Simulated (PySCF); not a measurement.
Steps of a relaxation of [Y(CO)]3+

[Y(CO)]3+ (singlet). PySCF 2.14.0, RKS PBE0, Y def2-SVP with ECP28, C def2-SVP, O def2-SVP; non-relativistic Hamiltonian with scalar-relativistic core potentials where named; density fitting; no spin-orbit coupling. Origin of the start: template. Columns: position (Å) and force (eV/Å). Energies are counted from the last step; some of the 7 steps are shown. Forces carry noise of the integration grid, about 0.01 to 0.03 eV/Å.

Run from Python with OMP_NUM_THREADS=2. Where DIIS fails, smearing, a level shift and second-order steps follow.
It took 4.3 s on 2 threads of Intel(R) Xeon(R) Platinum 8559C (Emerald Rapids), with other jobs on the host, from the converged density of the start.

```xyz
3
step 0  E = 0.266 eV
Y     0.0000    0.0000   -0.7126     0.00    0.00   -1.90
C     0.0000    0.0000    1.6058     0.00    0.00    6.80
O     0.0000    0.0000    2.7559     0.00    0.00   -4.90
```

```xyz
3
step 2  E = 0.028 eV
Y     0.0000    0.0000   -0.7744     0.00    0.00   -0.67
C     0.0000    0.0000    1.6550     0.00    0.00    1.06
O     0.0000    0.0000    2.7686     0.00    0.00   -0.38
```

```xyz
3
step 4  E = 0.000 eV
Y     0.0000    0.0000   -0.8254     0.00    0.00   -0.05
C     0.0000    0.0000    1.6819     0.00    0.00    0.03
O     0.0000    0.0000    2.7927     0.00    0.00    0.02
```

Question: Where does the relaxation end?

Answer: It converges at step 6 in C∞v:
```xyz
3
step 6  E = 0
Y     0.0000    0.0000   -0.8300
C     0.0000    0.0000    1.6842
O     0.0000    0.0000    2.7950
```

Question: How did the contacts change?

Answer: 
```csv
contact,start (Å),end (Å)
Y1–C2 (CO),2.318,2.514
```
